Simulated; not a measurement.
Results of a calculation; reference values are marked as such.
The xenon ion Xe3+, configuration [Kr] 4d10 5s1 5p3 6p1 (not the ground configuration). Code: a radial shooting solver on a logarithmic mesh with Libxc functionals. Model: Dirac Kohn-Sham, AM05, spin-unpolarised, spherical densities, finite nucleus; open shells fill j = l - 1/2 first; Fermi nuclear charge, rms radius 4.7859 fm.

Normalised radial functions P(r) = r R(r) (large component), r in bohr:

```
   r/bohr * 5p1/2 (the largest magnitude, 0.818, reaches the edge; | marks zero)
 0.001703                             *
 0.002665                             *
 0.004205                             *
 0.006634                             |*
  0.01038                             |*
  0.01638                             | *
  0.02585                             |   *
  0.04078                             |     *
  0.06383                             |     *
   0.1007                             | *
   0.1589                      *      |
   0.2487                    *        |
   0.3924                             |    *
   0.6191                             |             *
   0.9768                       *     |
    1.529  *                          |
    2.412         *                   |
    3.806                        *    |
    5.957                             *
    9.398                             *
```

5p1/2: eigenvalue -42.709 eV, 3 radial nodes at r = 0.113, 0.342, 0.892 bohr, <r> = 1.90 bohr, 90 % of the charge inside 2.74 bohr.

The calculation behind this took 0.45 s on one thread (processor not recorded).
